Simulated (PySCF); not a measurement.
beryllium hydride (HBe), doublet, geometry from GFN2-xTB (such geometries of metal compounds can be far from the true shape), atoms displaced at random by about 0.08 Å a coordinate.

Input for PySCF:
```python
from pyscf import gto, scf, dft

mol = gto.M(
    atom='''
Be   -0.071141   -0.123524   -0.218596
H     0.023773    0.006485    1.009580
''',
    basis='sto-3g',
    charge=0,
    spin=1,
    verbose=4,
)

mf = dft.UKS(mol)
mf.xc = 'tpss'
mf.kernel()
g = mf.nuc_grad_method()
grad = g.kernel()
```

What does this run give for the number of basis functions, Mulliken (on the basis functions themselves) charges in atom order, <S^2>, dipole moment, nuclear repulsion energy, HOMO energy?


```json
{
 "number_of_basis_functions": "6",
 "Mulliken (on the basis functions themselves) charges in atom order": "Be1 0.05, H2 -0.05",
 "<S^2>": "0.750",
 "dipole_moment": "0.54 D",
 "nuclear_repulsion_energy": "1.7088 Eh",
 "HOMO energy": "-3.23 eV"
}
```

These values belong to the state on which the SCF converged, which isn't shown to be the lowest.
